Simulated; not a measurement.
Relaxation of SiH2(CH3)2 (start shape: seesaw, trans H/H). Method: PBE/def2-TZVP, restricted.

Input:
```yaml
crystal:
  periodic: [false, false, false]
  atoms:
    - { symbol: Si, position_ang: [-0.3861, -0.6687, 0.0] }
    - { symbol: H, position_ang: [-0.3861, -0.6687, 1.4053] }
    - { symbol: H, position_ang: [-0.3861, -0.6687, -1.4053] }
    - { symbol: C, position_ang: [1.4645, -0.6687, 0.0] }
    - { symbol: H, position_ang: [1.8284, -0.6687, 1.0275] }
    - { symbol: H, position_ang: [1.8284, -1.5586, -0.5137] }
    - { symbol: H, position_ang: [1.8284, 0.2211, -0.5137] }
    - { symbol: C, position_ang: [-1.3114, 0.934, 0.0] }
    - { symbol: H, position_ang: [-1.4933, 1.2491, -1.0275] }
    - { symbol: H, position_ang: [-2.2639, 0.8041, 0.5137] }
    - { symbol: H, position_ang: [-0.7227, 1.694, 0.5137] }
basis:
  gaussian: { orbitals: def2-TZVP }
hamiltonian:
  xc: pbe
magnetization:
  spin_polarized: false
relax:
  f_tol: 0.004
  max_steps: 150
  escape_saddle: false
```

Output:

```
[...]
integrals: 0.06 GiB planned
964 factors; their error is unknown
mean field: 0.46 GiB planned
mean field -10075.86246623 eV, -370.2811159693 hartree, gradient 1.1e-5 eV, S^2 0.000000; 0 other end points of the search recorded, 0 dependent functions left out
the calculation of the forces begins
reference -10075.86250899 eV, -370.2811175406 hartree; 17, 17 occupied and 130, 130 virtual orbitals, 964 factors
relax step   4: F+E_penalty+E_count = -10075.86246623 eV  Δ(F+E_penalty+E_count) = -4.024e-1 eV  max|allowed force component| = 6.846e-1 eV/Å  Δτ_max = 0.2000 Å  (27 SCF iters, accepted)
these checks for a lower state are left out or cut short: starts, cluster_reference, orbital_swaps, neighbouring_geometries, increment
integrals: 0.06 GiB planned
964 factors; their error is unknown
mean field: 0.46 GiB planned
mean field -10076.10565253 eV, -370.2900529006 hartree, gradient 9.7e-6 eV, S^2 0.000000; 0 other end points of the search recorded, 0 dependent functions left out
the calculation of the forces begins
reference -10076.10569499 eV, -370.2900544610 hartree; 17, 17 occupied and 130, 130 virtual orbitals, 964 factors
relax step   5: F+E_penalty+E_count = -10076.10565253 eV  Δ(F+E_penalty+E_count) = -2.432e-1 eV  max|allowed force component| = 4.356e-1 eV/Å  Δτ_max = 0.1947 Å  (28 SCF iters, accepted)
these checks for a lower state are left out or cut short: starts, cluster_reference, orbital_swaps, neighbouring_geometries, increment
integrals: 0.06 GiB planned
964 factors; their error is unknown
mean field: 0.46 GiB planned
mean field -10076.16719292 eV, -370.2923144686 hartree, gradient 1.4e-5 eV, S^2 0.000000; 0 other end points of the search recorded, 0 dependent functions left out
the calculation of the forces begins
reference -10076.16723499 eV, -370.2923160145 hartree; 17, 17 occupied and 130, 130 virtual orbitals, 964 factors
relax step   6: F+E_penalty+E_count = -10076.16719292 eV  Δ(F+E_penalty+E_count) = -6.154e-2 eV  max|allowed force component| = 1.450e-1 eV/Å  Δτ_max = 0.2000 Å  (26 SCF iters, accepted)
these checks for a lower state are left out or cut short: starts, cluster_reference, orbital_swaps, neighbouring_geometries, increment
integrals: 0.06 GiB planned
964 factors; their error is unknown
mean field: 0.46 GiB planned
mean field -10076.18492268 eV, -370.2929660252 hartree, gradient 1.1e-5 eV, S^2 0.000000; 0 other end points of the search recorded, 0 dependent functions left out
the calculation of the forces begins
reference -10076.18496505 eV, -370.2929675823 hartree; 17, 17 occupied and 130, 130 virtual orbitals, 964 factors
relax step   7: F+E_penalty+E_count = -10076.18492268 eV  Δ(F+E_penalty+E_count) = -1.773e-2 eV  max|allowed force component| = 1.084e-1 eV/Å  Δτ_max = 0.1510 Å  (27 SCF iters, accepted)
these checks for a lower state are left out or cut short: starts, cluster_reference, orbital_swaps, neighbouring_geometries, increment
integrals: 0.06 GiB planned
964 factors; their error is unknown
mean field: 0.46 GiB planned
mean field evaluation 64: about -10076.1759 eV, gradient 3.9e-4 eV
mean field -10076.17593881 eV, -370.2926358740 hartree, gradient 1.5e-5 eV, S^2 0.000000; 0 other end points of the search recorded, 0 dependent functions left out
the calculation of the forces begins
reference -10076.17598202 eV, -370.2926374618 hartree; 17, 17 occupied and 130, 130 virtual orbitals, 964 factors
relax step   8: F+E_penalty+E_count = -10076.17593881 eV  Δ(F+E_penalty+E_count) = +8.984e-3 eV  max|allowed force component| = 4.051e-1 eV/Å  Δτ_max = 0.1915 Å  (26 SCF iters, rejected (line search))
these checks for a lower state are left out or cut short: starts, cluster_reference, orbital_swaps, neighbouring_geometries, increment
integrals: 0.06 GiB planned
964 factors; their error is unknown
mean field: 0.46 GiB planned
mean field -10076.19111691 eV, -370.2931936589 hartree, gradient 1.2e-5 eV, S^2 0.000000; 0 other end points of the search recorded, 0 dependent functions left out
the calculation of the forces begins
reference -10076.19115967 eV, -370.2931952304 hartree; 17, 17 occupied and 130, 130 virtual orbitals, 964 factors
relax step   9: F+E_penalty+E_count = -10076.19111691 eV  Δ(F+E_penalty+E_count) = -6.194e-3 eV  max|allowed force component| = 1.560e-1 eV/Å  Δτ_max = 0.0957 Å  (26 SCF iters, accepted)
these checks for a lower state are left out or cut short: starts, cluster_reference, orbital_swaps, neighbouring_geometries, increment
integrals: 0.06 GiB planned
964 factors; their error is unknown
mean field: 0.46 GiB planned
mean field -10076.19408326 eV, -370.2933026703 hartree, gradient 1.0e-5 eV, S^2 0.000000; 0 other end points of the search recorded, 0 dependent functions left out
the calculation of the forces begins
reference -10076.19412612 eV, -370.2933042452 hartree; 17, 17 occupied and 130, 130 virtual orbitals, 964 factors
relax step  10: F+E_penalty+E_count = -10076.19408326 eV  Δ(F+E_penalty+E_count) = -2.966e-3 eV  max|allowed force component| = 2.854e-2 eV/Å  Δτ_max = 0.0522 Å  (28 SCF iters, accepted)
these checks for a lower state are left out or cut short: starts, cluster_reference, orbital_swaps, neighbouring_geometries, increment
integrals: 0.06 GiB planned
964 factors; their error is unknown
mean field: 0.46 GiB planned
mean field -10076.19457667 eV, -370.2933208025 hartree, gradient 1.0e-5 eV, S^2 0.000000; 0 other end points of the search recorded, 0 dependent functions left out
the calculation of the forces begins
reference -10076.19461957 eV, -370.2933223793 hartree; 17, 17 occupied and 130, 130 virtual orbitals, 964 factors
relax step  11: F+E_penalty+E_count = -10076.19457667 eV  Δ(F+E_penalty+E_count) = -4.934e-4 eV  max|allowed force component| = 3.323e-2 eV/Å  Δτ_max = 0.0265 Å  (28 SCF iters, accepted)
these checks for a lower state are left out or cut short: starts, cluster_reference, orbital_swaps, neighbouring_geometries, increment
integrals: 0.06 GiB planned
964 factors; their error is unknown
mean field: 0.46 GiB planned
mean field -10076.19474845 eV, -370.2933271156 hartree, gradient 1.0e-5 eV, S^2 0.000000; 0 other end points of the search recorded, 0 dependent functions left out
the calculation of the forces begins
reference -10076.19479137 eV, -370.2933286926 hartree; 17, 17 occupied and 130, 130 virtual orbitals, 964 factors
relax step  12: F+E_penalty+E_count = -10076.19474845 eV  Δ(F+E_penalty+E_count) = -1.718e-4 eV  max|allowed force component| = 1.983e-2 eV/Å  Δτ_max = 0.0251 Å  (28 SCF iters, accepted)
these checks for a lower state are left out or cut short: starts, cluster_reference, orbital_swaps, neighbouring_geometries, increment
integrals: 0.06 GiB planned
964 factors; their error is unknown
mean field: 0.46 GiB planned
mean field evaluation 96: about -10076.2210 eV, gradient 3.4e-1 eV
mean field -10076.19479070 eV, -370.2933286682 hartree, gradient 9.9e-6 eV, S^2 0.000000; 0 other end points of the search recorded, 0 dependent functions left out
the calculation of the forces begins
reference -10076.19483361 eV, -370.2933302449 hartree; 17, 17 occupied and 130, 130 virtual orbitals, 964 factors
relax step  13: F+E_penalty+E_count = -10076.19479070 eV  Δ(F+E_penalty+E_count) = -4.225e-5 eV  max|allowed force component| = 3.821e-3 eV/Å  Δτ_max = 0.0011 Å  (30 SCF iters, accepted)
integrals: 0.06 GiB planned
964 factors; their error is unknown
mean field: 0.46 GiB planned
mean field -10076.19479070 eV, -370.2933286682 hartree, gradient 2.7e-5 eV, S^2 0.000000; 1 other end points of the search recorded, 0 dependent functions left out
the calculation of the forces begins
reference -10076.19483361 eV, -370.2933302449 hartree; 17, 17 occupied and 130, 130 virtual orbitals, 964 factors
Total energy: -10076.19483361 eV, -370.2933302449 hartree
Atom 0 at    -0.363479    -0.629555    -0.000001 Å, force    -0.000144    -0.000238     0.000001 eV/Å
Atom 1 at    -0.752820    -1.431926     1.206628 Å, force    -0.000110     0.000077    -0.001128 eV/Å
Atom 2 at    -0.863689    -1.367910    -1.206633 Å, force     0.000123    -0.000059     0.001128 eV/Å
Atom 3 at     1.513928    -0.493582    -0.082404 Å, force     0.003822     0.000671     0.000160 eV/Å
Atom 4 at     1.910896     0.021060     0.805126 Å, force    -0.000907    -0.001824    -0.002974 eV/Å
Atom 5 at     1.978805    -1.488836    -0.132005 Å, force    -0.001812     0.003232     0.000468 eV/Å
Atom 6 at     1.829609     0.071602    -0.971803 Å, force    -0.001183    -0.001886     0.002425 eV/Å
Atom 7 at    -1.184410     1.064322     0.082405 Å, force    -0.001267     0.003546    -0.000162 eV/Å
Atom 8 at    -0.937202     1.665423    -0.805122 Å, force    -0.001085    -0.001629     0.002853 eV/Å
Atom 9 at    -2.278760     0.969304     0.132012 Å, force     0.003554     0.000017    -0.000463 eV/Å
Atom 10 at    -0.852779     1.620298     0.971798 Å, force    -0.000991    -0.001908    -0.002307 eV/Å
Dipole moment:     0.086130     0.149180     0.000000 e Å
```

Vibrations at the relaxed geometry, end of the output:

```
Atom 3 at     1.513928    -0.493582    -0.082404 Å, force     0.003822     0.000675     0.000177 eV/Å
Atom 4 at     1.910896     0.021060     0.805126 Å, force    -0.000925    -0.001818    -0.002985 eV/Å
Atom 5 at     1.978805    -1.488836    -0.132005 Å, force    -0.001813     0.003233     0.000474 eV/Å
Atom 6 at     1.829609     0.071602    -0.971803 Å, force    -0.001159    -0.001907     0.002407 eV/Å
Atom 7 at    -1.184410     1.064322     0.082405 Å, force    -0.001263     0.003548    -0.000182 eV/Å
Atom 8 at    -0.937202     1.665423    -0.805122 Å, force    -0.001071    -0.001642     0.002863 eV/Å
Atom 9 at    -2.278760     0.969304     0.132012 Å, force     0.003554     0.000016    -0.000468 eV/Å
Atom 10 at    -0.852779     1.620298     0.971798 Å, force    -0.001021    -0.001897    -0.002288 eV/Å
Dipole moment:     0.086130     0.149180     0.000000 e Å
Vibrations: 153.35 168.53 201.76 447.61 565.28 621.78 637.58 708.56 833.23 851.84 862.71 889.66 924.01 1231.49 1238.14 1403.54 1405.79 1412.73 1417.16 2138.94 2139.07 2971.80 2972.12 3050.02 3051.05 3053.96 3054.39 cm⁻¹, zero-point energy 2.380874 eV
```

Outcome: the intended bonds are there, in a shape that is tetrahedral; minimum. Bonds are judged by distance (1.2 times the sum of covalent radii, 1.32 for bridging hydrogen, 1.5 where pieces are held stiffly; atoms across a flat four-ring of two O, N, S or halogen bridges, and doubly bridged s-block atoms, are not joined).
